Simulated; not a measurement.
Md26+, 75 electrons, occupied as [Xe] 4f14 5d7. Method: scalar-relativistic Kohn-Sham, PBEsol, spin-polarised, spherical densities, finite nucleus; open shells are filled with parallel spins first (spin-orbit coupling, left out, can overturn this in heavy ions); Fermi nuclear charge, rms radius 5.89 fm (estimated from 0.836 A^(1/3) + 0.57 fm); computed with a radial shooting solver on a logarithmic mesh with Libxc functionals.

Unscreened Slater integrals over Kohn-Sham orbitals (hartree). They are taken over the spin-up orbitals. Empty in this configuration: 6s.

| integral | value |
|---|---|
| F0(5d,5d) | 1.3747 |
| F2(5d,5d) | 0.73082 |
| F4(5d,5d) | 0.50587 |
| F0(5d,5p) | 1.4318 |
| F2(5d,5p) | 0.75846 |
| G1(5d,5p) | 0.95513 |
| G3(5d,5p) | 0.60940 |
| F0(5d,5s) | 1.4913 |
| G2(5d,5s) | 0.68264 |
| F0(5d,6s) | 1.0840 |
| G2(5d,6s) | 0.18426 |
| F0(5p,5p) | 1.5001 |
| F2(5p,5p) | 0.80877 |
| F0(5p,5s) | 1.5727 |
| G1(5p,5s) | 1.0294 |
| F0(5p,6s) | 1.1073 |
| G1(5p,6s) | 0.12243 |
| F0(5s,5s) | 1.6634 |
| F0(5s,6s) | 1.1327 |
| G0(5s,6s) | 0.077862 |
| F0(6s,6s) | 0.95180 |

Derived for the open shells (J is the average intra-shell exchange parameter used in DFT+U). 5d: Racah B = F2/49 - 5 F4/441 = 0.009179 hartree, C = 35 F4/441 = 0.04015 hartree, C/B = 4.37, F4/F2 = 0.692, J = (F2 + F4)/14 = 0.08833 hartree.

Cost: the run behind this needed 0.27 s on one thread (processor not recorded).
